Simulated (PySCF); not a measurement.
Cartesian coordinates in Å; atom numbers follow the order of the lines, from 1:
```xyz
22

Os   -0.4844    0.0217   -0.5009
C     1.0266    0.8918    0.9894
C     2.1146    1.8616    0.6656
C    -0.2876    1.2088    1.4381
C    -0.9818   -0.0145    1.7285
C    -0.0911   -1.0899    1.4589
C     1.1413   -0.5429    0.9933
H     2.7736    1.4761   -0.1244
H     2.7341    2.0500    1.5573
H     1.7021    2.8221    0.3289
H    -0.6856    2.2149    1.5616
H    -1.9968   -0.1027    2.1108
H    -0.3125   -2.1490    1.5842
H     2.0303   -1.1092    0.7212
C     0.4575    0.2804   -2.0979
O     1.0871    0.4563   -3.0461
C    -2.0247    0.7548   -1.2823
O    -2.9749    1.2272   -1.7283
Ge   -1.2226   -2.1768   -1.4341
H    -2.3067   -2.8249   -0.5335
H    -0.0474   -3.1874   -1.4864
H    -1.8153   -2.1135   -2.8609
```

Geometry: PBE0-D3(BJ)/def2-SVP; GIAO shifts from PySCF 2.14.0 with density-fitted response routines, gas phase, scalar relativity only through the core potential, averaged over equivalent atoms.

At PBE0/pcSseg-1 (pcSseg-2 on Ge, def2-TZVP on Os) (323 basis functions):
```
      atoms  δ (ppm)
    C15/C17    219.2
         C2    109.0
      C5/C6     89.5
      C4/C7     85.7
         C3     16.2
    H11/H14     4.76
    H12/H13     4.70
H20/H21/H22     3.86
  H8/H9/H10     2.07
    O16/O18    381.1
```

Shifts are taken against calculated references (same method and geometry level): TMS for ¹³C (σ = 184.41 ppm), ¹H (σ = 31.27 ppm); H2O for ¹⁷O (σ = 334.56 ppm).

Q: What do these become at B3LYP/pcSseg-1 (pcSseg-2 on Ge, def2-TZVP on Os)?

A: 
| atoms | δ at B3LYP/pcSseg-1 (pcSseg-2 on Ge, def2-TZVP on Os) | change |
| --- | --- | --- |
| C15/C17 | 220.0 | +0.8 |
| C2 | 110.8 | +1.8 |
| C5/C6 | 90.5 | +1.0 |
| C4/C7 | 86.4 | +0.7 |
| C3 | 16.5 | +0.3 |
| H11/H14 | 4.70 | -0.06 |
| H12/H13 | 4.62 | -0.08 |
| H20/H21/H22 | 3.82 | -0.04 |
| H8/H9/H10 | 2.07 | +0.00 |
| O16/O18 | 382.9 | +1.8 |

Shifts are taken against calculated references (same method and geometry level): ¹³C (179.24 ppm) and ¹H (31.38 ppm) against TMS; ¹⁷O (334.04 ppm) vs H2O.

The largest change is at C2 (carbon bonded to 3 C, Os). Cost: 323 basis functions. The order of the carbon signals is the same at both levels.

Os is described by an effective core potential, so it has no shielding of its own here; spin–orbit effects on the atoms bonded to it, which can be large, are absent, and the values of these neighbours are rough. Relativistic effects, spin–orbit coupling among them, are left out; they matter for Ge and for the light atoms bonded to it. The averaged C atoms aren't alike in the static structure (σ from 86 to 104 ppm); the average presumes fast exchange among these sites. Unscaled 17O shifts of doubly bonded oxygen tend to come out too high, by tens of ppm or more. Experimental scales use liquid or dissolved standards, which lie at an offset from isolated H2O (liquid H2O: subtract about 36 ppm).

Of two timed runs behind this (inputs of 22 atoms), the shorter took 55 s of wall time and the longer 81 s, on 2 threads of Intel Xeon 6975P-C. The hosts were shared with other jobs, which can slow a run.
